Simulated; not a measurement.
Coupled-cluster run, `[Cl][SnH]1[CH2]B[O]1`.

```yaml
crystal:
  periodic: [false, false, false]
  atoms:
    - {symbol: Cl, position_ang: [-1.515236, 0.916327, -2.513309]}
    - {symbol: Sn, position_ang: [0.144500, 0.881280, -0.889477]}
    - {symbol: C, position_ang: [0.473566, -0.980002, 0.097886]}
    - {symbol: B, position_ang: [-0.333570, -0.263002, 1.286945]}
    - {symbol: O, position_ang: [-0.731562, 0.981843, 0.947069]}
    - {symbol: H, position_ang: [1.142414, 2.222521, -1.203218]}
    - {symbol: H, position_ang: [-0.034802, -1.813380, -0.390568]}
    - {symbol: H, position_ang: [1.512257, -1.257156, 0.282227]}
    - {symbol: H, position_ang: [-0.569167, -0.734832, 2.365344]}
basis:
  gaussian: {orbitals: def2-TZVPP}
correlation: {method: ccsd_t}
output: {orbitals: {seedname: orbitals}}
```

```sh
$ dft run in.yaml --threads 4 --pin off --events-out ev --progress --plain
```

Output of the program, abridged:

```
Functional definition: HF
1606 factors; integrals over basis functions are off by at most 1.1e-3 eV
mean field evaluation 1: about -22110.5612 eV, gradient 4.8e1 eV
mean field evaluation 2: about -22110.7953 eV, gradient 4.8e1 eV
mean field evaluation 4: about -22115.9337 eV, gradient 4.7e0 eV
mean field evaluation 8: about -22116.0270 eV, gradient 5.4e-1 eV
mean field -22116.02813734 eV, -812.7490432650 hartree, gradient 2.6e-6 eV, S^2 0.000000; 0 other end points of the search recorded, 0 dependent functions left out
12 core orbitals not correlated: weight in the atoms' cores, before any rotation towards them, 1.000 or more for the frozen orbitals, at most 0.000 for the correlated occupied ones
reference -22116.02813734 eV, -812.7490432650 hartree; 19, 19 occupied and 210, 210 virtual orbitals, 1606 factors
second order -27.56437989 eV of doubles, -0.00000000 eV of singles
cycle   1  -27.45435541 eV  change    1.1e-1 eV  update   1.3e-1
cycle   2  -28.13217767 eV  change   -6.8e-1 eV  update   3.9e-2
cycle   3  -28.29881729 eV  change   -1.7e-1 eV  update   2.2e-2
cycle   4  -28.28360532 eV  change    1.5e-2 eV  update   6.1e-3
cycle   5  -28.27823088 eV  change    5.4e-3 eV  update   2.7e-3
cycle   6  -28.27959302 eV  change   -1.4e-3 eV  update   9.4e-4
cycle   7  -28.27953501 eV  change    5.8e-5 eV  update   3.5e-4
cycle   8  -28.27942938 eV  change    1.1e-4 eV  update   1.2e-4
cycle   9  -28.27949051 eV  change   -6.1e-5 eV  update   4.4e-5
cycle  10  -28.27950715 eV  change   -1.7e-5 eV  update   1.4e-5
perturbative correction -1.14174592 eV, -0.0419583888 hartree
Total energy: -22145.44939042 eV, -813.8302543730 hartree
```

Hardware: 4 threads of a server CPU on a shared host. Wall time 3.1 min, peak host memory 5.1 GiB.

Correlation energy per correlated electron: -0.774 eV. T1 diagnostic: 0.0143.
